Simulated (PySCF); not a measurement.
Atomic charges by several schemes

Compound: Ru(C5H4Me)(dmpd), C13H18Ru (singlet state).
Cartesian coordinates in Å at the PBE0-D3(BJ)/def2-SVP level; atoms count from 1:
```xyz
32
C13H18Ru angstrom
Ru    -0.028    0.000    0.119
C     -0.963    0.685    1.945
C     -2.172    1.552    2.063
C     -0.929   -0.751    1.957
C      0.428   -1.187    1.966
C      1.258   -0.030    1.952
C      0.410    1.115    1.935
H     -2.011    2.520    1.569
H     -2.424    1.746    3.120
H     -3.043    1.077    1.589
H     -1.806   -1.399    1.967
H      0.769   -2.222    1.971
H      2.347   -0.021    1.951
H      0.740    2.154    1.931
C     -1.530   -0.660   -1.252
C     -0.304   -1.352   -1.519
C     -0.228   -2.852   -1.423
C      0.908   -0.626   -1.742
C      1.094    0.776   -1.532
C      2.502    1.301   -1.445
C     -0.026    1.629   -1.264
H     -2.340   -1.292   -0.868
H     -0.494   -3.311   -2.390
H      0.777   -3.201   -1.144
H     -0.944   -3.227   -0.677
H      1.820   -1.226   -1.835
H      2.812    1.724   -2.415
H      3.222    0.518   -1.166
H      2.565    2.110   -0.703
H      0.237    2.625   -0.887
H     -1.889    0.131   -1.912
H     -0.898    1.643   -1.920
```

Density: PBE0/pcSseg-1 (def2-TZVP on Ru) (PySCF); schemes: Mulliken and ESP-fitted. Isolated species at its PBE0-D3(BJ)/def2-SVP geometry, gas phase. Atoms past krypton carry effective core potentials; spin–orbit coupling is left out.

Atoms with like bonding are taken together and averaged. Do the Mulliken and ESP-fitted schemes agree on where the charge is lowest?

The schemes don't all agree: Mulliken C16/C19 (-0.438); ESP-fitted C3 (-0.583).

Which atoms carry the highest charge in the Mulliken and ESP-fitted schemes?

The schemes don't all agree: Mulliken C18 (+0.136); ESP-fitted C16/C19 (+0.320).

At which atom do the 2 schemes differ most?

At C16/C19: from -0.438 (Mulliken) to +0.320 e (ESP-fitted), 0.758 e apart.

What partial charge does each atom carry?

In e; atoms taken as equivalent share a row and are averaged (×n: the atom named and its like, n in all):

```
           atom                     environment  Mulliken  ESP-fitted
            Ru1        ruthenium bonded to 10 C    -0.372      +0.021
             C2     carbon bonded to 3 C and Ru    -0.333      +0.300
             C3      carbon bonded to C and 3 H    -0.103      -0.583
          C4/C7  carbon bonded to 2 C, Ru and H    -0.038      -0.204
          C5/C6  carbon bonded to 2 C, Ru and H    -0.041      -0.206
      H8/H9/H10                  hydrogen on C3    +0.132      +0.161
        H11/H14                  hydrogen on C4    +0.085      +0.169
        H12/H13                  hydrogen on C5    +0.099      +0.182
        C15/C21  carbon bonded to C, Ru and 2 H    -0.075      -0.538
        C16/C19     carbon bonded to 3 C and Ru    -0.438      +0.320
        C17/C20      carbon bonded to C and 3 H    -0.127      -0.500
            C18  carbon bonded to 2 C, Ru and H    +0.136      -0.351
H22/H30/H31/H32                 hydrogen on C15    +0.126      +0.164
       H23 (×6)                 hydrogen on C17    +0.127      +0.140
            H26                 hydrogen on C18    +0.075      +0.189
```

Mean size of the charges over all atoms: ESP-fitted 0.239 e, Mulliken 0.140 e. Each set sums to the total charge, 0, to within 0.001 e. The Mulliken scheme counts on each atom the diagonal of the density matrix times the overlap matrix over that atom's basis functions.

Some averages cover members that differ in this geometry: H23 (×6), ESP-fitted +0.119 to +0.154; C15/C21, ESP-fitted -0.555 to -0.521; C16/C19, ESP-fitted +0.306 to +0.333 e.

How many electrons does the ESP-fitted scheme count on C4?

Its own charge is -0.212 e, so Z − q = 6.212.

Sum the charges by element, for elements with more than one atom.

```
element  atoms  Mulliken  ESP-fitted
      C     13    -1.737      -2.891
      H     18    +2.109      +2.870
```

These values come from a run that also computed NMR shieldings. Hardware: 2 threads of an AMD EPYC 9R45, shared host with 96 logical CPUs at a one-minute load of 36. Cost: 84 s wall, 3.4 min CPU (grids of density and orbitals included), 3.0 GiB resident at most.
